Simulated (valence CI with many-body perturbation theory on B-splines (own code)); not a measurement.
**Energy levels of Lv XIV**

Calculated by configuration interaction combined with many-body perturbation theory (CI+MBPT): three valence electrons over a frozen Dirac-Fock core [Rn] 5f14, a basis of 7 s, 7 p, 8 d, 6 f, 4 g, 1 h functions for each j, with the one-electron correlation potential Σ1, the two-electron term Σ2, the three-electron term Σ3, Breit, model QED; selected CI, second order for the rest, scaled by the run's own slope (own B-spline code, finite nucleus).

No measured levels were compared; by estimate terms of the open shell hold to 2 to 4 % of their energy, and close levels can change places. The list stops below the first excitations out of the core. The start configuration was taken from a lighter ion of the sequence.

Levels 1 to 32 of 32, with energies above the lowest level, (6d3/2^3) J=3/2. "Leading %" is the weight of the configuration and term that name the level; weights of strongly mixed levels are sums over their largest components and can fall short, so below about 35 % the name and the second component can differ from the true leading terms, or belong to a minority configuration. In the jj column 3d3/2^4 stands for four electrons in 3d with j = 3/2. Lifetimes count E1, E2, E3, M1 and M2 decay at the calculated energies, and are blank where another channel may lead or the interval is too uncertain; long ones can be off by a factor of two.

```csv
No.,Configuration,Term,J,E (cm⁻¹),Leading %,Lifetime,Leading jj,g
1,6d³,⁴F,3/2,0,48,,6d3/2^3 (97 %),0.708
2,6d³,⁴F,5/2,52961,83,272 μs,6d3/2^2 6d5/2 (98 %),1.058
3,6d³,⁴P,3/2,59313,38,341 μs,6d3/2^2 6d5/2 (98 %),1.193
4,6d³,²G,7/2,64662,48,31.3 ms,6d3/2^2 6d5/2 (96 %),1.054
5,6d³,⁴P,1/2,64957,57,875 μs,6d3/2^2 6d5/2 (99 %),1.818
6,6d³,²H,9/2,65595,45,,6d3/2^2 6d5/2 (99 %),1.048
7,6d³,²D,5/2,90055,39,1.80 ms,6d3/2^2 6d5/2 (93 %),1.276
8,6d³,⁴F,7/2,116620,63,141 μs,6d3/2 6d5/2^2 (98 %),1.116
9,6d³,⁴F,9/2,122040,52,246 μs,6d3/2 6d5/2^2 (97 %),1.142
10,6d³,⁴P,3/2,126440,41,117 μs,6d3/2 6d5/2^2 (99 %),1.135
11,6d³,²P,1/2,128340,57,184 μs,6d3/2 6d5/2^2 (99 %),1.516
12,6d³,⁴P,5/2,131840,37,228 μs,6d3/2 6d5/2^2 (93 %),1.275
13,6d³,²H,11/2,133140,100,580 μs,6d3/2 6d5/2^2 (100 %),1.090
14,6d³,²D,5/2,140380,47,366 μs,6d3/2 6d5/2^2 (96 %),1.104
15,6d³,²F,7/2,141860,80,444 μs,6d3/2 6d5/2^2 (97 %),1.097
16,6d³,²D,3/2,162370,73,197 μs,6d3/2 6d5/2^2 (91 %),0.921
17,6d³,²G,9/2,185140,51,116 μs,6d5/2^3 (98 %),1.162
18,6d³,²D,3/2,198800,49,112 μs,6d5/2^3 (91 %),1.104
19,6d³,²D,5/2,211140,61,84.6 μs,6d5/2^3 (95 %),1.170
20,6d²7s,⁴F,3/2,242640,79,16.3 μs,6d3/2^2 7s (98 %),0.494
21,6d²7s,⁴F,5/2,249730,46,9.83 μs,6d3/2^2 7s (96 %),1.041
22,6d²7s,⁴P,1/2,271030,61,8.85 μs,6d3/2^2 7s (95 %),2.239
23,6d²7s,⁴F,7/2,303600,88,9.84 μs,6d3/2 6d5/2 7s (98 %),1.222
24,6d²7s,⁴F,5/2,308600,50,9.53 μs,6d3/2 6d5/2 7s (97 %),1.114
25,6d²7s,⁴P,3/2,315140,85,9.32 μs,6d3/2 6d5/2 7s (99 %),1.574
26,6d²7s,²F,5/2,319550,48,6.96 μs,6d3/2 6d5/2 7s (99 %),1.185
27,6d²7s,²G,9/2,320020,60,8.74 μs,6d3/2 6d5/2 7s (95 %),1.199
28,6d²7s,²P,3/2,327070,44,7.35 μs,6d3/2 6d5/2 7s (94 %),1.078
29,6d²7s,²G,7/2,327470,72,8.06 μs,6d3/2 6d5/2 7s (99 %),0.957
30,6d²7s,²P,1/2,332440,73,6.54 μs,6d3/2 6d5/2 7s (96 %),1.167
31,6d²7s,⁴F,9/2,372250,60,7.71 μs,6d5/2^2 7s (95 %),1.244
32,6d²7s,²D,5/2,382370,51,7.00 μs,6d5/2^2 7s (99 %),1.343
```

The ionisation energy to 6d² ³F2 of the next ion comes out as 224.39 eV. All 32 levels together are meant to be complete up to 383540 cm⁻¹.

The run behind this took 76 s on one thread of Arm Neoverse V2. The host was shared, so the time is rough.
